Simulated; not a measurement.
## Four-centre ligand exchange

Start structure (CH9BOSi, closed shell), relaxed at PBE0-D4/def2-TZVP:

```xyz
13
angstrom
B -0.8010 0.5141 1.3328
O 0.3172 1.2491 1.2945
C 0.7323 1.9316 0.1289
H -1.0626 -0.0282 2.3665
H -1.5042 0.4301 0.3576
H 0.1616 -1.9553 0.4693
Si -0.0503 -2.0872 -0.9954
H 0.8434 2.9919 0.3632
H 0.0091 1.8088 -0.6823
H 1.7009 1.5379 -0.1857
H 0.6698 -3.2894 -1.4874
H -1.5000 -2.2205 -1.2810
H 0.4839 -0.8828 -1.6810
```

The step: CH₅BO ([BH2][O][CH3]) + SiH₄ → BSiH₅ ([BH2][SiH3]) + CH₄O ([CH3][OH]) (still joined by a long B–O bond); bonds formed: B1–Si7, O2–H6; bonds broken: H6–Si7; bonds weakened to dative contacts: B1–O2. Basis: def2-TZVPP and def2-QZVPP; cores frozen in the correlated methods. Extrapolation: Hartree–Fock as exp(−7.88 √X), correlation as X^−2.97. Energies below are by CCSD(T) at an estimated basis limit (MP2 extrapolated from triple and quadruple zeta, plus CCSD(T) − MP2 in triple zeta).

What are the electronic barrier and the energy of the step, from the start structure to the end structure? (An estimate is asked for; the value comes from the calculation.)

By the calculation: Barrier 203.1 kJ/mol; step energy 91.7 kJ/mol (uphill); reverse barrier, their difference, 111.4 kJ/mol. Barrier and step energy count from the start structure, the reverse barrier from the end structure.

The saddle point: One imaginary mode of 1348i cm⁻¹.
| pair | start (Å) | saddle (Å) | end (Å) |
| --- | --- | --- | --- |
| B1–Si7 | 3.57 | 2.18 | 2.03 |
| O2–H6 | 3.31 | 1.24 | 0.96 |
| B1–O2 | 1.34 | 1.56 | 1.64 |
| H6–Si7 | 1.49 | 1.89 | 3.06 |

Zero-point energy (harmonic, PBE0-D4): ZPE is 252.0 kJ/mol at the start and 251.2 kJ/mol at the saddle, so the barrier goes from 203.1 to 202.3 kJ/mol.

No T1 diagnostic of these runs exceeds 0.014.

Labels in which every atom is bracketed show which atoms are joined, not bond orders.

For scale, one of the runs: CCSD(T)/def2-TZVPP, 261 basis functions, launched by `dft run in.yaml --threads 4 --pin off --events-out ev --progress --plain --max-ram 9574MiB`. The run took 2 min on 4 CPU threads of an Arm Neoverse V1 (shared host), with 6.2 GiB of host memory at its peak.
